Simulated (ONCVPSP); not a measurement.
**Scattering properties, ONCV potential for Am (Z = 95)**

ONCVPSP 4.0.1 input, shortened (lines: element, Z, core and valence counts, functional; n l f; lmax; l rc ep ncon nbas qcut; lloc lpopt rc5 dvloc0; l nproj debl; icmod fcfact rcfact), LDA (Perdew-Zunger), scalar-relativistic:

```
  Am 95.00   14    3        3      upf
    1    0    2.00
    2    0    2.00
    2    1    6.00
    3    0    2.00
    3    1    6.00
    3    2   10.00
    4    0    2.00
    4    1    6.00
    4    2   10.00
    4    3   14.00
    5    0    2.00
    5    1    6.00
    5    2   10.00
    5    3    7.00
    6    0    2.00
    6    1    6.00
    7    0    2.00
    2
    0    2.55    0.00    3    6    5.00
    1    2.95    0.00    4    7    4.30
    2    2.95    0.16    4    9    3.50
    4    4    1.70    0.00
    0    2    2.90
    1    2    2.70
    2    2    3.20
    0    0.00    0.00
```

In the d channel the program set the typed energies aside and used 0.050, 3.250 Ha.

The phase is arctan(r·R′/R) of the radial function R(r), unwrapped; energies in Ha, scanned from -3 to 5 Ha. A pole is an energy at which the radial function vanishes at the test radius. The pseudo phase is shifted by a multiple of π to meet the all-electron one at the reference energy, and phase errors are pseudo minus all-electron; the curves can meet again beyond the range given. Levels narrower than the energy grid can be missing from the lists of poles.

**Question.** For each channel, where are the poles, and over which energies does the pseudopotential scatter like the atom?

**Answer.**

```tsv
channel	radius (bohr)	reference energy (Ha)	poles, all-electron	poles, pseudo	unbroken range about the reference energy with phases within 0.05 rad	phase error 1 Ha above the reference energy (rad)
s	2.59	-0.15	-1.80, 2.20	-1.80, 2.04, 3.57	below 2.5	-0.003
p	2.99	-0.85	-0.74, 2.10	-0.74, 2.10, 4.78	below 3.3	-0.011
d	2.99	0.05	0.48, 3.45	0.48, 3.45	below 5.0	-0.002
```

Note: no bound ghost flagged; GHOST(+) flagged for s at 88.7 eV.

Phases in the s channel:

```json
{"E (Ha)": "-2.98", "all-electron": "1.336", "pseudo": "1.335"}
{"E (Ha)": "-2.54", "all-electron": "1.278", "pseudo": "1.278"}
{"E (Ha)": "-2.10", "all-electron": "0.964", "pseudo": "0.963"}
{"E (Ha)": "-1.66", "all-electron": "-1.698", "pseudo": "-1.698"}
{"E (Ha)": "-1.22", "all-electron": "-1.850", "pseudo": "-1.850"}
{"E (Ha)": "-0.78", "all-electron": "-2.000", "pseudo": "-2.000"}
{"E (Ha)": "-0.34", "all-electron": "-2.345", "pseudo": "-2.345"}
{"E (Ha)": "0.10", "all-electron": "-3.429", "pseudo": "-3.429"}
{"E (Ha)": "0.54", "all-electron": "-4.249", "pseudo": "-4.251"}
{"E (Ha)": "0.98", "all-electron": "-4.496", "pseudo": "-4.500"}
{"E (Ha)": "1.42", "all-electron": "-4.606", "pseudo": "-4.612"}
{"E (Ha)": "1.86", "all-electron": "-4.673", "pseudo": "-4.685"}
{"E (Ha)": "2.30", "all-electron": "-4.723", "pseudo": "-4.754"}
{"E (Ha)": "2.74", "all-electron": "-4.770", "pseudo": "-4.905"}
{"E (Ha)": "3.18", "all-electron": "-4.824", "pseudo": "-7.678"}
{"E (Ha)": "3.62", "all-electron": "-4.902", "pseudo": "-7.864"}
{"E (Ha)": "4.06", "all-electron": "-5.069", "pseudo": "-7.939"}
{"E (Ha)": "4.50", "all-electron": "-5.755", "pseudo": "-8.029"}
{"E (Ha)": "4.94", "all-electron": "-7.249", "pseudo": "-8.229"}
```

The phases are scanned on a grid, which can step over a narrow ghost, so a range of agreement may be shorter than given.

Cost: the ONCVPSP run behind this took 4.3 s on one thread (processor not recorded).
